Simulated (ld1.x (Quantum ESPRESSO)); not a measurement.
## lawrencium (Lr): excitation energies, all-electron against PAW

lawrencium, PAW, made with ld1.x (Quantum ESPRESSO) 7.5 (revPBE, fully relativistic). Core [Rn] 5f14, reference 6d1 7s1.75 7p0.25. Waves: 7s (bound): rcut 2.00, rcutus 2.75 bohr; 7s channel at 0.55 Ry: rcut 2.00, rcutus 2.75 bohr; 7p (bound): rcut 2.55, rcutus 3.55 bohr; 7p channel at 0.2 Ry: rcut 2.55, rcutus 3.55 bohr; 6d (bound): rcut 2.75, rcutus 2.90 bohr; 6d channel at 1.65 Ry: rcut 2.75, rcutus 2.90 bohr. Local part: all-electron potential smoothed inside 3.10 bohr (lloc = -1). Core correction: Bessel-smoothed model core inside 1.35 bohr. Augmentation charge: PSQ, inside the norm-conserving radii.

Open shells are filled in proportion to 2j + 1 (rel_dist='average').

Energies are relative to the spin-unpolarised reference configuration 6d1 7s1.75 7p0.25; without spin polarisation the order of configurations can differ from experiment. Not all tests gave a result: test run stopped at test 4 of 7 (negative rho). The frozen-core shift is the all-electron ΔE with the core orbitals held at their reference shape minus the fully relaxed ΔE.

```json
{"valence configuration": "6d1 7s2 7p0", "charge": "0", "ΔE all-electron (eV)": "-0.996", "error AE − PS (meV)": "-0.5", "frozen-core shift (meV)": "+0.5"}
{"valence configuration": "6d1 7s1 7p0", "charge": "+1", "ΔE all-electron (eV)": "6.920", "error AE − PS (meV)": "-8.0", "frozen-core shift (meV)": "+8.1"}
{"valence configuration": "6d1 7s0 7p0", "charge": "+2", "ΔE all-electron (eV)": "20.960", "error AE − PS (meV)": "-88", "frozen-core shift (meV)": "+88"}
```

Levels in the configuration 6d1 7s0 7p0:

```csv
level,all-electron (eV),pseudo (eV)
6d j=3/2,-14.999,-15.244
6d j=5/2,-13.999,-14.218
```

The ghost test of this file was not conclusive.

Time and hardware: the calculation behind this took 3.5 s of wall time on one thread (processor not recorded).
